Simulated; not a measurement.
Consider the formal exchange of groups at a Ge–O bond: `[OH][Ge]([Cl])([Cl])[Cl]` + `CC(F)[SiH3]` → `[SiH3][Ge]([Cl])([Cl])[Cl]` + `CC(O)F`.

Program: an electronic-structure code. Geometries: PBE0-D4/def2-TZVP. ΔE: electronic, gas phase. CCSD(T)/CBS is the MP2 limit (def2-TZVPP, def2-QZVPP) plus CCSD(T) − MP2 in def2-TZVPP, frozen cores. DFT in def2-TZVPP. For Ge outer-core shells are correlated without core-valence functions, which leaves a few kJ/mol of doubt a bond. Scalar relativity is left out up to krypton. Each species was taken in one conformer, which may not be the lowest.

```json
{"level": "revPBE-D4", "ΔE (eV)": "0.05"}
{"level": "LC-ωPBE", "ΔE (eV)": "0.13"}
```

(1) What does CCSD(T)/CBS give? (Estimate.)

Largest T1 diagnostic among the species: 0.011.

## Answers

(1) Computed: +0.15 eV. The listed levels differ from it by -0.10, -0.02 eV.

From BLYP to BHLYP (50 % exact exchange), in def2-TZVPP and without D4, ΔE moves by +0.05 eV. Leaving LDA and LC-ωPBE aside and taking each functional with its dispersion term where it has one, the values, not all of them listed here, spread over 0.16 eV, from PBE-D4 to B2PLYP. LDA lies −0.05 eV from PBE without D4.

CCSD(T)/CBS has its own doubt, a few kJ/mol and more with outer-core shells, so smaller differences from it don't rank the levels.

Wall times of runs on species here (6 to 11 atoms): revPBE-D4/def2-TZVPP single point (4 runs), 2.1 to 7.5 s each; CCSD(T)/def2-TZVPP single point (4 runs), 2.3 to 7.9 min each. They ran on 2 to 4 threads of Arm Neoverse V1 or Intel Xeon at 2.5 GHz (where recorded). Some hosts were shared, and the program was a development build.
